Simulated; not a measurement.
A set of 12 reactions (ligand exchange), with CCSD(T)/CBS values in kJ/mol:

| reaction | ΔE |
| --- | --- |
| `F[SiH](F)[Si](F)(F)F` + H–F → `F[Si](F)(F)F` + `F[SiH2]F` | -178.3 |
| `C[N](C)[Zr]([F])([F])[F]` + H–F → `[F][Zr]([F])([F])[F]` + `CNC` | -97.8 |
| `C[SiH](Cl)[SbH2]` + NH₃ → `[NH2][SbH2]` + `C[SiH2]Cl` | 62.5 |
| `[Cl][GaH][Cl]` + `BS` → `B[S][GaH][Cl]` + HCl | 34.5 |
| `CCBO` + `N[SiH3]` → `CCBN[SiH3]` + H₂O | 1.8 |
| `C[Si@H](O)[Si@H](O)F` + `S[SiH2]Cl` → `O[SiH](F)S[SiH2]Cl` + `C[SiH2]O` | -90.3 |
| `BC=S` + `CO[SiH2]N` → `BN[SiH2]OC` + `C=S` | -104.8 |
| `F[SiH2]C(Cl)Br` + `C=C(S)S` → `C=C(S)S[SiH2]F` + `ClCBr` | -64.6 |
| `[CH3][GeH2][CH2][AlH2]` + `N[SiH2]CF` → `FC[SiH2][NH][AlH2]` + `[CH3][GeH2][CH3]` | -124.9 |
| `[SiH3]/N=C/Cl` + `CS[Si]O` → `CS[Si]O[SiH3]` + `N=CCl` | -46.7 |
| `O[SiH](F)C[SiH3]` + `O[SiH](O)O` → `O[SiH](O)O[SiH](O)F` + `C[SiH3]` | -128.7 |
| `C[N]([SiH3])[GeH3]` + `N=C(F)F` → `FC(F)=N[SiH3]` + `C[NH][GeH3]` | 7.0 |

Isolated molecules relaxed with PBE0-D4/def2-TZVP; ΔE leaves out vibrations. CCSD(T)/CBS is the MP2 limit (def2-TZVPP, def2-QZVPP) plus CCSD(T) − MP2 in def2-TZVPP, frozen cores. This one scheme is used for every species. Functionals use def2-TZVPP. B3LYP here is the variant with VWN-RPA as its local correlation; programs differ in this. Elements past krypton have def2 core potentials. For Br, Ga, Ge, Sb, Zr outer-core shells are correlated without core-valence functions, which leaves a few kJ/mol of doubt a bond. Scalar relativity is left out up to krypton. One conformer a species, not always the lowest. Close contacts that the SMILES don't draw, and that count in the energies: S···B 2.17 Å in `BC=S`; Al···F 2.01 Å in `FC[SiH2][NH][AlH2]`.

(1) Give the mean, mean absolute and largest difference (level minus CCSD(T)/CBS, kJ/mol) for: PBE-D4, r2SCAN-D4, PBE0-D4, ωB97X-V, ωB97M-V, B2PLYP, r2SCAN, B3LYP, HF/def2-TZVPP, CCSD(T)/def2-TZVPP, HF/def2-QZVPP, MP2/def2-QZVPP, SCS-MP2/def2-QZVPP, MP2/CBS(def2). (Best estimate.)

The largest T1 diagnostic in the set is 0.021, for `BC=S` (customary mark 0.02).

CCSD(T)/CBS is a level of theory with its own doubt, and the functionals carry their triple-zeta basis error, so these figures describe this set and don't rank the functionals.

Answers

(1) The calculation gave: 
| level | mean | mean absolute | largest |
| --- | --- | --- | --- |
| PBE-D4 | 8.9 | 11.2 | 32.2 |
| r2SCAN-D4 | 1.5 | 5.2 | 16.7 |
| PBE0-D4 | 5.5 | 7.8 | 19.7 |
| ωB97X-V | -0.2 | 5.2 | -18.6 |
| ωB97M-V | -0.5 | 3.8 | -15.1 |
| B2PLYP | -1.7 | 5.2 | -13.5 |
| r2SCAN | 1.3 | 5.8 | 16.9 |
| B3LYP | -0.8 | 7.6 | -21.9 |
| HF/def2-TZVPP | -11.6 | 17.3 | -32.2 |
| CCSD(T)/def2-TZVPP | -0.5 | 2.2 | -5.1 |
| HF/def2-QZVPP | -12.6 | 18.3 | -34.8 |
| MP2/def2-QZVPP | -0.8 | 3.2 | -10.0 |
| SCS-MP2/def2-QZVPP | -3.3 | 4.2 | -11.2 |
| MP2/CBS(def2) | -0.2 | 3.7 | -10.7 |

Wall-clock times of runs on species here (2 to 15 atoms): PBE-D4/def2-TZVPP single point (47 runs), 0.2 to 18 s each on 2 to 4 threads, plus one NVIDIA H100 GPU for 3 of the runs; B97M-V/def2-TZVPP single point (36 runs), 0.45 to 23 s each on 2 to 4 threads, plus one NVIDIA H100 GPU for one of the runs; MP2/def2-QZVPP single point (32 runs), 4.7 to 84 s each on 2 to 4 threads, plus one NVIDIA H100 GPU for 4 of the runs; PBE0-D4/def2-TZVP vibrational analysis (36 runs), 0.8 s to 9.5 min each on 2 to 4 threads, plus one NVIDIA H100 GPU for 2 of the runs. They ran on various AMD EPYC, Arm Neoverse and Intel Xeon processors (where recorded). Some hosts and some GPUs were shared, and the program was a development build.
